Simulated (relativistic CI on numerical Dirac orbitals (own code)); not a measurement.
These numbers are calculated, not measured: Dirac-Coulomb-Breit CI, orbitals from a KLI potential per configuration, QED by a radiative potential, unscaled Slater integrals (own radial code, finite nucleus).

Configuration list (outside the closed core [Kr] 4d10): 4f¹⁴5s²5p, 4f¹⁴5s5p², 4f¹⁴5s²5d, 4f¹⁴5s5p5d, 4f¹⁴5s²5f, 4f¹³5s²5p², 4f¹⁴5s5p5f, 4f¹⁴5s²5g, 4f¹⁴5p²5d, 4f¹⁴5s5d², 4f¹⁴5s²6s, 4f¹⁴5s5p5g, 4f¹⁴5s²6p, 4f¹³5s²5p5d, 4f¹⁴5p²6s, 4f¹⁴5s5p6s, 4f¹⁴5s5d6s, 4f¹⁴5s²6d, 4f¹⁴5s5p6p, 4f¹⁴5p²5g, 4f¹⁴5p5d5f, 4f¹⁴5p³, 4f¹³5p⁴, 4f¹⁴5p5d², 4f¹⁴5d³, 4f¹⁴5d²5f, 4f¹³5p²5d², 4f¹⁴5p5f², 4f¹⁴5d5f², 4f¹⁴5f³, 4f¹³5p²5f², 4f¹⁴5p²5f, 4f¹³5p³5f, 4f¹⁴5s5d5f. Double excitations out of closed p, d and f shells are left out; levels of such configurations are missing from the list, as are those of other unlisted configurations, and high levels can miss mixing partners. These lack a partner that the ground configuration has and come out too high: 4f¹³5s²5p5d, 4f¹⁴5s²5g, 4f¹⁴5s²6s, 4f¹⁴5s²6p, 4f¹⁴5s²6d.

At this charge energies of transitions that change n are usually good to better than 1 %, and those within a shell (Δn = 0) to a few per cent.

Outline of the computed level scheme of Th XXVIII. Lowest level of each configuration: 4f¹⁴5s²5p ²P°1/2 at 0.000 eV; 4f¹⁴5s5p² ⁴P1/2 at 62.356 eV; 4f¹⁴5s²5d ²D3/2 at 163.793 eV; 4f¹³5s²5p² ²F°7/2 at 171.969 eV; 4f¹⁴5p³ ²P°3/2 at 190.016 eV; 4f¹⁴5s5p5d ⁴F°3/2 at 213.756 eV.

Some strong electric-dipole decays among the lowest 45 levels: 4f¹⁴5s5p5d ⁴D°1/2 → 4f¹⁴5s5p² ⁴P1/2 (1.0e+12 s⁻¹); 4f¹⁴5s5p5d ⁴D°3/2 → 4f¹⁴5s5p² ⁴P1/2 (9.6e+11 s⁻¹); 4f¹⁴5s²5d ²D3/2 → 4f¹⁴5s²5p ²P°1/2 (9.2e+11 s⁻¹); 4f¹⁴5s5p² ²P3/2 → 4f¹⁴5s²5p ²P°3/2 (7.4e+11 s⁻¹); 4f¹⁴5s5p5d ⁴P°1/2 → 4f¹⁴5s5p² ⁴P3/2 (6.9e+11 s⁻¹); 4f¹⁴5s5p5d ⁴D°3/2 → 4f¹⁴5s5p² ⁴P3/2 (6.0e+11 s⁻¹); 4f¹⁴5s5p² ²P1/2 → 4f¹⁴5s²5p ²P°1/2 (5.0e+11 s⁻¹); 4f¹⁴5s5p5d ⁴D°5/2 → 4f¹⁴5s5p² ²D5/2 (4.8e+11 s⁻¹).

LS names give the leading component of a level, which can be under half, so a name can repeat, a term be missing and a line seem to break the LS rules.

Timing: the run behind this needed 6.7 s on one thread of Arm Neoverse V2. The host was shared, so the time is rough.
